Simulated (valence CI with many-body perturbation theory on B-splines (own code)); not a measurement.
Valence orbitals of Rn15+

Computed by configuration interaction combined with many-body perturbation theory (CI+MBPT): three valence electrons over a frozen Dirac-Fock core [Xe] 4f14, a basis of 7 s, 7 p, 8 d, 6 f, 4 g, 1 h functions for each j, with the one-electron correlation potential Σ1, the two-electron term Σ2, the three-electron term Σ3, Breit, model QED; selected CI, second order for the rest, scaled by the run's own slope (own B-spline code, finite nucleus).

No measured levels were compared; by estimate terms of the open shell hold to 2 to 4 % of their energy, and close levels can change places. Excitations out of the core, of the other parity, are not computed and may begin above about 61.6 eV (a cautious bound); beyond it only levels of the ground parity were kept, without lifetimes.

These are the spectroscopic orbitals of the CI (the correlating ones are not listed), shaped by the core and the other valence electrons. h is the expectation value of the core's Dirac-Fock operator, without the valence repulsion; Σ1 is computed up to l = 3 at one energy for each symmetry, that of its lowest orbital but kept below the first core excitation, so for empty shells it is not the orbital's own correlation shift; Breit and QED include the response of the core.

| Orbital | h (hartree) | Σ1 (cm⁻¹) | Breit (cm⁻¹) | QED (cm⁻¹) | ⟨r⟩ (bohr) |
| --- | --- | --- | --- | --- | --- |
| 6s1/2 | -10.365 | -13338 | 1236 | 1169 | 1.392 |
| 7s1/2 | -6.5143 | -4768 | 614 | 571 | 2.213 |
| 8s1/2 | -4.4932 | -2381 | 344 | 323 | 3.219 |
| 6p1/2 | -9.5358 | -11528 | 1892 | 51.0 | 1.471 |
| 7p1/2 | -6.0897 | -4499 | 967 | 26.8 | 2.323 |
| 8p1/2 | -4.2452 | -2328 | 552 | 15.8 | 3.364 |
| 6p3/2 | -9.023 | -9077 | 915 | 128 | 1.562 |
| 7p3/2 | -5.8295 | -3768 | 483 | 67.9 | 2.431 |
| 8p3/2 | -4.0936 | -2002 | 322 | 40.0 | 3.492 |
| 5d3/2 | -13.455 | -17165 | 1484 | -325 | 0.9226 |
| 6d3/2 | -7.7158 | -6486 | 605 | -88.4 | 1.723 |
| 7d3/2 | -5.135 | -3100 | 325 | -45.3 | 2.670 |
| 5d5/2 | -13.22 | -16096 | 658 | -195 | 0.9423 |
| 6d5/2 | -7.6183 | -6379 | 318 | -44.4 | 1.748 |
| 7d5/2 | -5.083 | -3077 | 180 | -22.2 | 2.699 |
| 5f5/2 | -9.6036 | -23512 | -117 | -184 | 1.149 |
| 6f5/2 | -6.0879 | -6993 | -3.7 | -73.9 | 2.053 |
| 5f7/2 | -9.5625 | -21353 | -384 | -151 | 1.157 |
| 6f7/2 | -6.0654 | -6606 | -129 | -59.0 | 2.062 |
| 5g7/2 | -6.7549 |  | -153 | -40.8 | 1.527 |
| 5g9/2 | -6.757 |  | -180 | -38.5 | 1.526 |

Among the shells of the start configuration 5d3, Σ1 is largest in size for 5d3/2, where it is 0.58 % of h.

Lowest root of each symmetry, sizes in configuration state functions:

```csv
J,Parity,Roots,Reference,Variational,Second order,Change by selected CI (cm⁻¹),Change by second order (cm⁻¹)
1/2,even,6,64,4466,11335,-2230,-1
3/2,even,10,112,6899,19671,-2063,-1
5/2,even,10,131,8086,25129,-1463,-1
7/2,even,7,117,7699,24707,-1871,-1
9/2,even,6,93,7017,23717,-2123,-1
11/2,even,2,57,5315,16568,-2330,-2
1/2,odd,15,89,6236,11432,-2778,-1
3/2,odd,25,151,10806,22205,-2387,-1
5/2,odd,28,168,13037,26400,-2072,-1
7/2,odd,26,149,12814,25722,-2030,-1
9/2,odd,19,105,11041,23987,-2280,-1
11/2,odd,12,61,8220,20222,-2317,-1
13/2,odd,6,26,4937,15454,-1952,-1
15/2,odd,2,9,2142,8289,-2669,-1
```

Cost: the calculation behind this took 93 s on one thread of Intel Xeon at 2.3 GHz. The host was shared with other jobs.
